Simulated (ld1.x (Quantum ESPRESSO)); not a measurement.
## Building the TM potential for ruthenium (Ru) (PBE, scalar-relativistic).

- Element: ruthenium (Ru)
- Generator: ld1.x (Quantum ESPRESSO) 7.5
- Type: norm-conserving Troullier–Martins (Kleinman–Bylander form)
- Functional: PBE
- Relativity: scalar-relativistic
- Frozen core: [Kr]
- Valence charge: 8
- Reference configuration: 4d6 5s2 5p0
- Partial waves: 5s (bound): rc 2.80 bohr; 5p (bound, empty): rc 4.00 bohr; 4d (bound): rc 1.85 bohr
- Local potential: the d channel
- Core correction: a·sin(br)/r model core, default radius (core density twice the valence density)

(1) Estimate the cutoffs (Ry, on a coarse ladder) from which the occupation-weighted sum of valence levels, in a spherical-Bessel basis at the reference potential, stays within 10 and 1 mRy of its value at 400 Ry.

(2) Does the potential have ghost states?

(3) Which valence shell sets the plane-wave cutoff?

(4) Tests: 4d7 5s1 5p0; 4d7 5s0 5p0; 4d6 5s0 5p0; 4d4 5s0 5p0; 4d6 5s1 5p1; 4d8 5s0 5p0; 4d7 5s0.5 5p0. Which has the largest error in its energy relative to the reference configuration, and how large is it?

## Answers

(1) 50 Ry and 55 Ry.

(2) Ghost states, extra bound levels that the all-electron valence spectrum of the same l lacks: s at -89.6 eV, p at -24.1 eV. A true bound ghost makes a file unfit for plane-wave use.

(3) 4d: its level needs 50 Ry to come within 1 mRy, against 15 Ry for 5s.

(4) 4d4 5s0 5p0, with -577 meV (all-electron minus pseudo) on +98.91 eV.

The run behind this took 1.6 s of wall time on one thread (processor not recorded).
